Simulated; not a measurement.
Program: an electronic-structure code.

Input file:

```yaml
crystal:
  periodic: [false, false, false]
  atoms:
    - { symbol: Zr, position_ang: [0.043861, -0.155729, 0.030033] }
    - { symbol: Cl, position_ang: [0.23609, -0.002088, 2.438739] }
    - { symbol: O, position_ang: [1.89965, -0.651015, -0.194638] }
    - { symbol: H, position_ang: [2.804954, -0.703741, -0.512904] }
    - { symbol: O, position_ang: [-0.583683, 1.509627, -0.808635] }
    - { symbol: H, position_ang: [-0.828473, 2.203266, -1.374379] }
    - { symbol: O, position_ang: [-0.969683, -1.721494, -0.337992] }
    - { symbol: H, position_ang: [-1.376235, -2.652713, -0.295944] }
basis:
  gaussian: { orbitals: def2-SVP }
hamiltonian:
  xc: b3lyp
md:
  timestep: 10.0
  n_steps: 25
  ensemble: nvt_nose_hoover
  temperature: 100.0
  initial_velocities: maxwell_boltzmann
  seed: 51604
```

Run as:

```bash
$ dft run input.yaml --threads 2 --pin off --max-ram 3072MiB --backend cpu --events-out ev --progress --plain --runs-dir out
```

Problem. Is this a sound run?

Solution. The time step is many times too long. The program accepted the input, but its numbers aren't properties of this system. The calculation hadn't finished when its time ran out.

```
md step     0: t =     0.00 fs  T =   100.0 K  F+E_penalty+E_count = -19992.54929730 eV  E_kin = 0.077556 eV  conserved = -19992.47174130 eV  (28 SCF iters)
md step     1: t =    10.00 fs  T =   353.4 K  F+E_penalty+E_count = -19860.79633012 eV  E_kin = 0.274090 eV  conserved = 109288.23623403 eV  (47 SCF iters)
md step     2: t =    20.00 fs  T =     3.8 K  F+E_penalty+E_count = -19709.78902755 eV  E_kin = 0.002912 eV  conserved = 710912.39305848 eV  (457 SCF iters)
Error: SIGTERM received: run cancelled behind 144 evaluations of the mean field
```

Run time: the B3LYP/def2-SVP dynamics run behind this (8 atoms in its input) was stopped at its time limit after 90 s of wall time on 2 threads of Arm Neoverse V1, with a peak memory of 0.28 GiB. The host was shared, and the program was a development build.
